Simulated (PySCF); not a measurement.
PySCF was given this input:
```python
from pyscf import gto, scf, cc

mol = gto.Mole()
mol.atom = '''
    Si    0.00000000   -0.00000000   -0.00000000
    H    -0.00225122    1.46487536   -0.01035909
    H     1.26905148   -0.73079251   -0.03772063
    H    -1.26680026   -0.73408285    0.04807972
'''
mol.basis = 'pcseg-1'
mol.charge = 1
mol.verbose = 4
mol.build()

mf = scf.RHF(mol)
mf.kernel()

mycc = cc.CCSD(mf)
mycc.iterative_damping = 0.8
mycc.kernel()
print('E(CCSD) = %.10f' % mycc.e_tot)
```

**Question.** What SCF-reference Mulliken (on the basis functions themselves) charges in atom order does CCSD/pcseg-1 (PySCF) give?

**Answer.** Si1 1.00, H2 0.00, H3 0.00, H4 0.00

**Question.** Give the number of basis functions at the level CCSD/pcseg-1.

**Answer.** 33

**Question.** Estimate the T1 diagnostic that CCSD/pcseg-1 returns for this input.

**Answer.** 0.005

**Question.** What nuclear repulsion energy does CCSD/pcseg-1 give?

**Answer.** 15.7975 Eh

**Question.** What SCF-reference HOMO energy does CCSD/pcseg-1 give?

**Answer.** -21.12 eV
